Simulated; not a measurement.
BH3O2Si (`OB1O[SiH2]1`). Charge 0, multiplicity 1.

```xyz
7

O     0.507    0.797   -1.844
B     0.181    0.393   -0.607
O     0.003    1.110    0.528
Si   -0.281   -0.545    0.973
H     0.571    0.076   -2.474
H     0.686   -1.046    1.980
H    -1.667   -0.786    1.445
```

Question: List the harmonic frequencies (cm⁻¹, unscaled) at PBE0-D4/def2-TZVP. (An estimate is asked.)

Answer: The calculation gave: 315, 328, 500, 569, 575, 638, 671, 748, 954, 979, 1183, 1575, 2230, 2243, 3912.

Question: Is this a minimum?

Answer: Yes, all 15 modes are real.

Question: Give the ideal-gas thermochemistry at 298.15 K and 1 bar (rigid rotor, harmonic oscillator; point group Cs, symmetry number 1).

Answer: Zero-point energy 104.2 kJ/mol; H(298) − E = 118.9 kJ/mol; entropy 288.3 J/(mol·K), of which translation 162.5, rotation 102.8, vibration 23.1; G(298) − E = 33.0 kJ/mol.

Wall times of runs on this molecule (7 atoms): PBE0-D4/def2-TZVP relaxation, 24 s; PBE0-D4/def2-TZVP vibrational analysis, 73 s. They ran on 2 threads of Arm Neoverse V1. The hosts were shared, and the program was a development build.
